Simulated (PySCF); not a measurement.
Some computed properties have been withheld. Give your best values.

ScO (doublet state).
SMILES: `[O][Sc]`

```csv
property,level,value
point group,PBE0-D3(BJ)/def2-SVP,C∞v
rotational constant B (linear),PBE0-D3(BJ)/def2-SVP,?
dipole moment,PBE0-D3(BJ)/def2-SVP,?
isotropic g value,"unrestricted PBE0/IGLO-III on O, def2-TZVP with a decontracted core on Sc, mean-field spin–orbit",?
spin squared ⟨S²⟩,"unrestricted PBE0/IGLO-III on O, def2-TZVP with a decontracted core on Sc",?
largest isotropic hyperfine couplings (means over sets of like nuclei),"unrestricted PBE0/IGLO-III on O, def2-TZVP with a decontracted core on Sc, mean-field spin–orbit",?
```

Gas-phase values; electronic properties from PySCF, density fitting. Isolated species at its PBE0-D3(BJ)/def2-SVP geometry, gas phase.

Problem. Give the rotational constant B (linear).

Solution. 15.955 GHz.

Problem. The dipole moment?

Solution. 3.60 D.

Problem. The spin squared ⟨S²⟩?

Solution. 0.752.

Problem. Give the isotropic g value.

Solution. 2.0021.

Problem. The largest isotropic hyperfine couplings (means over sets of like nuclei)?

Solution. 45Sc +1866.2, 17O -19.4 MHz.

A dipole of 3.60 D is allowed in C∞v, and pure rotational transitions are dipole-allowed. ⟨S²⟩ is 0.002 above the pure-spin value S(S + 1) = 0.75. B corresponds to 0.5322 cm⁻¹ (most abundant isotopes).

Of two timed runs behind this (inputs of 2 atoms), the shorter needed 6.1 s of wall time and the longer 22 s, on one thread of AMD EPYC 9R45. Among them: PBE0-D3(BJ)/def2-SVP geometry optimisation, 6.1 s. The hosts were shared with other jobs, which can slow a run.
